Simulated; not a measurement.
All-electron calculation, scalar-relativistic Kohn-Sham, LDA (Slater exchange, Perdew-Wang correlation), spin-polarised, spherical densities, finite nucleus; open shells are filled with parallel spins first (spin-orbit coupling, left out, can overturn this in heavy ions); Fermi nuclear charge, rms radius of each element as measured or else 0.836 A^(1/3) + 0.57 fm. Program: a radial shooting solver on a logarithmic mesh with Libxc functionals. Each species is in its NIST ground configuration. Rank Sg2+, Bh2+, Rf2+, Db2+, Hs2+ by Delta-SCF ionisation energy (eV), largest first.

Answer. Hs2+ 29.933, Bh2+ 28.211, Sg2+ 26.902, Db2+ 25.520, Rf2+ 24.254.

Cost: 10 timed runs behind this needed 0.36 to 0.38 s of wall time each (median 0.38 s), on one thread (processor not recorded).
